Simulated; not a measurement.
Harmonic frequencies (cm⁻¹) at PBE0-D4/def2-TZVP from the program: 134, 141, 238, 302, 389, 436, 481, 541, 661, 820, 903, 1001, 1156, 1182, 1217, 1405, 1440, 1498, 1498, 1509, 1633, 3013, 3072, 3128, 3660, 3762, 3907.

Each molecule was computed in one conformer, which needn't be the lowest.

(1) Which molecule is it?
A. `CC(C)BCl`
B. `NB(O)CO`
C. `COB(N)O`
D. `CB(N)O`

Results:

(1) C.

Wall times of runs on species here: PBE0-D4/def2-TZVP vibrational analysis (4 runs), 1.9 to 3.2 min each. They ran on 2 to 4 threads of Arm Neoverse V1 or Arm Neoverse V2 (where recorded). Some shared hosts; development build.
